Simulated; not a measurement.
Program: an electronic-structure code.

Basis-set series for `[OH][Al]1[CH2][SiH]1O`. The species carries charge 0 and has multiplicity 1. All single points use the PBE0-D4/def2-TZVP geometry. It is one conformer, not always the lowest.

```xyz
10

O    -2.8386   -0.4013    1.0326
Al   -1.3085   -0.1726    0.3526
C     0.3356    0.7781    0.7965
Si    0.6727   -0.0934   -0.8531
O     2.0029   -1.0538   -1.0447
H    -3.4687   -1.0554    0.7343
H     0.6315    0.0903    1.6133
H     0.6921    1.7787    1.0401
H     0.6487    0.9184   -1.9540
H     2.6323   -0.7891   -1.7176
```

```json
{"functional": "PBE0-D4", "basis": "def2-SVP", "functions": "103", "energy (Eh)": "-722.77471", "HOMO (eV)": "-5.92", "LUMO (eV)": "-0.90"}
{"functional": "PBE0-D4", "basis": "def2-QZVPP", "functions": "461", "energy (Eh)": "-723.23535", "HOMO (eV)": "-6.04", "LUMO (eV)": "-1.18"}
{"functional": "ωB97M-V", "basis": "def2-SVP", "functions": "103", "energy (Eh)": "-723.10666", "HOMO (eV)": "-7.86", "LUMO (eV)": "0.90"}
{"functional": "ωB97M-V", "basis": "def2-QZVPP", "functions": "461", "energy (Eh)": "-723.57144", "HOMO (eV)": "-8.03", "LUMO (eV)": "0.38"}
```

Question: Give the rows for def2-TZVPP. (Best estimate.)

Answer: The calculation gave: 
```csv
functional,basis,functions,energy (Eh),HOMO (eV),LUMO (eV)
PBE0-D4,def2-TZVPP,247,-723.20657,-6.01,-1.10
ωB97M-V,def2-TZVPP,247,-723.54400,-7.98,0.63
```

Positive LUMOs are unbound and depend on the basis.

Wall-clock times of runs on this molecule (10 atoms): PBE0-D4/def2-SVP single point, 0.65 s; wB97M-V/def2-SVP single point, 1.9 s; B97M-V/def2-TZVPP single point, 3.3 s; wB97M-V/def2-TZVPP single point, 5 s; wB97M-V/def2-QZVPP single point, 9.5 s; PBE0-D4/def2-TZVP vibrational analysis, 73 s. They ran on 4 threads of Intel Xeon 6975P-C. The hosts were shared, so the times are rough. The program was a development build.
